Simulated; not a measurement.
Reactions of C₂H₆FGaS, SMILES `C[CH2][Ga]([F])[SH]`.

Computed with an electronic-structure code on PBE0-D4/def2-TZVP structures; ΔE is electronic, products minus reactants. CCSD(T)/CBS adds triple-zeta CCSD(T) − MP2 to the extrapolated MP2 energy (def2 sets, frozen cores). This one scheme is used for every species, atoms too. No spin–orbit coupling; open shells (•) take unrestricted orbitals. Spin–orbit coupling would lower the free atoms: a little for C, F, S; clearly for Ga. For Ga outer-core shells are correlated without core-valence functions, so the limit isn't a true one: a few kJ/mol of doubt a bond, and 10 to 20 or more in all where bonds break to atoms. Scalar relativity is left out up to krypton. Each species was taken in one conformer, which may not be the lowest.

| reaction | CCSD/CBS(def2) (kcal/mol) | HF/CBS(def2) (kcal/mol) |
| --- | --- | --- |
| `C[CH2][Ga]([F])[SH]` + NH₃ → `[NH2][Ga]([F])[SH]` + `CC` | -11.0 | -15.5 |
| `C[CH2][Ga]([F])[SH]` + H₂ → `[F][GaH][SH]` + `CC` | -7.3 | -15.2 |
| `C[CH2][Ga]([F])[SH]` + HCl → `[F][Ga]([SH])[Cl]` + `CC` | -27.6 | -35.4 |
| `C[CH2][Ga]([F])[SH]` → 2 C• + F• + Ga• + 6 H• + S• | 927.4 | 695.7 |
| `C[CH2][Ga]([F])[SH]` + `CNC` → `C[N](C)[Ga]([F])[SH]` + `CC` | -11.5 | -12.5 |
| `C[CH2][Ga]([F])[SH]` → `[F][GaH][SH]` + `C=C` | 33.1 | 23.8 |

Problem. Give the CCSD(T)/CBS values in the same order. (Best estimate.)

Solution. Computed: -10.4, -5.9, -27.0, 940.7, -11.6, 33.6 kcal/mol.

Largest T1 diagnostic: 0.014, for `[F][GaH][SH]`.

Wall times of runs on species here (2 to 13 atoms): PBE0-D4/def2-TZVP relaxation (11 runs), 0.15 to 63 s each on 2 to 4 threads, plus one NVIDIA H100 GPU for one of the runs; PBE0-D4/def2-TZVP vibrational analysis (9 runs), 0.15 s to 3.8 min each on 2 to 4 threads. They ran on AMD EPYC 7R13 or Arm Neoverse V1 (where recorded). Some hosts and some GPUs were shared with other jobs. The program was a development build.
